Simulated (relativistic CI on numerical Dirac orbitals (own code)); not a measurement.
## Electric-dipole lines of Mt⁹⁸⁺

Calculated at this level of theory: Dirac-Coulomb-Breit CI, orbitals from a KLI potential per configuration, model QED, unscaled Slater integrals (own radial code, finite nucleus).

Configurations in the expansion (outside the closed core [Ne]): 3s, 3p, 3d, 4s, 4p, 4d, 4f, 5s, 5p, 5d, 5f, 5g, 6s, 6p, 6d. Levels of other configurations are missing.

```csv
λ vac (Å),Lower,Upper,A (s⁻¹),gf,Branching (%)
1.1816,3p ²P°3/2 [3],5d ²D5/2 [17],3.45e+14,4.34e-01,71.0
1.2134,3d ²D3/2 [4],5f ²F°5/2 [18],4.80e+14,6.35e-01,62.7
1.2608,3p ²P°1/2 [2],4d ²D3/2 [9],3.72e+14,3.54e-01,70.7
1.2690,3d ²D5/2 [5],5f ²F°7/2 [19],4.60e+14,8.89e-01,64.9
1.3867,3s ²S1/2 [1],4p ²P°1/2 [7],4.79e+14,2.76e-01,74.4
1.6738,3p ²P°3/2 [3],4d ²D5/2 [10],6.55e+14,1.65e+00,98.7
1.7322,3d ²D3/2 [4],4f ²F°5/2 [11],1.34e+15,3.63e+00,92.8
1.8351,3d ²D5/2 [5],4f ²F°7/2 [12],1.34e+15,5.42e+00,99.4
2.1072,3p ²P°3/2 [3],4s ²S1/2 [6],4.31e+14,5.74e-01,79.7
3.6317,4p ²P°3/2 [8],5d ²D5/2 [17],1.28e+14,1.52e+00,26.3
3.7273,4d ²D3/2 [9],5f ²F°5/2 [18],2.34e+14,2.93e+00,30.6
3.9228,4d ²D5/2 [10],5f ²F°7/2 [19],2.47e+14,4.57e+00,34.9
3.9839,4f ²F°5/2 [11],5g ²G7/2 [20],4.06e+14,7.72e+00,93.9
4.0704,4f ²F°7/2 [12],5g ²G9/2 [21],4.08e+14,1.01e+01,97.3
4.2143,3p ²P°1/2 [2],3d ²D3/2 [4],7.84e+13,8.35e-01,99.9
4.2201,3s ²S1/2 [1],3p ²P°3/2 [3],1.05e+14,1.12e+00,99.9
4.6738,4p ²P°3/2 [8],5s ²S1/2 [13],1.37e+14,9.00e-01,33.7
6.7231,5p ²P°3/2 [15],6d ²D5/2 [26],3.65e+13,1.48e+00,11.1
8.7836,5p ²P°3/2 [15],6s ²S1/2 [22],5.32e+13,1.23e+00,19.1
8.9258,5d ²D3/2 [16],6p ²P°1/2 [23],3.42e+13,8.17e-01,10.0
10.373,4s ²S1/2 [6],4p ²P°3/2 [8],2.46e+13,1.59e+00,14.5
10.422,4p ²P°1/2 [7],4d ²D3/2 [9],2.21e+13,1.44e+00,4.2
15.545,3p ²P°3/2 [3],3d ²D5/2 [5],2.08e+12,4.52e-01,96.3
20.824,5s ²S1/2 [13],5p ²P°3/2 [15],7.82e+12,2.03e+00,5.3
20.938,5p ²P°1/2 [14],5d ²D3/2 [16],7.46e+12,1.96e+00,1.8
36.736,6s ²S1/2 [22],6p ²P°3/2 [24],3.04e+12,2.46e+00,2.7
36.926,6p ²P°1/2 [23],6d ²D3/2 [25],2.98e+12,2.44e+00,1.0
37.768,4p ²P°3/2 [8],4d ²D5/2 [10],6.21e+11,7.97e-01,0.1
74.743,5p ²P°3/2 [15],5d ²D5/2 [17],2.21e+11,1.11e+00,0.0
130.35,6p ²P°3/2 [24],6d ²D5/2 [26],9.17e+10,1.40e+00,0.0
```

Terms are leading LS components. Brackets give the number of a level in order of energy, since labels repeat. The list gives strong lines, with weight on those to low levels, without lines whose two gauges differ by over a factor of 2.5. Levels whose partners in the same complex of configurations lie outside the list can be far off, and so can their lines. Rates are taken at the computed energies, electric ones in the length gauge.

At this charge energies of transitions that change n are usually good to better than 1 %, and those within a shell (Δn = 0) to a few per cent.

Task: From the table, what is the radiative lifetime of 5d ²D5/2?

Result: The listed rates from this level add up to about 4.74e+14 s⁻¹, 97 % of its decay; with all channels τ = 2.06e-15 s.

Run time: the run behind this took 0.73 s on one thread (processor not recorded).
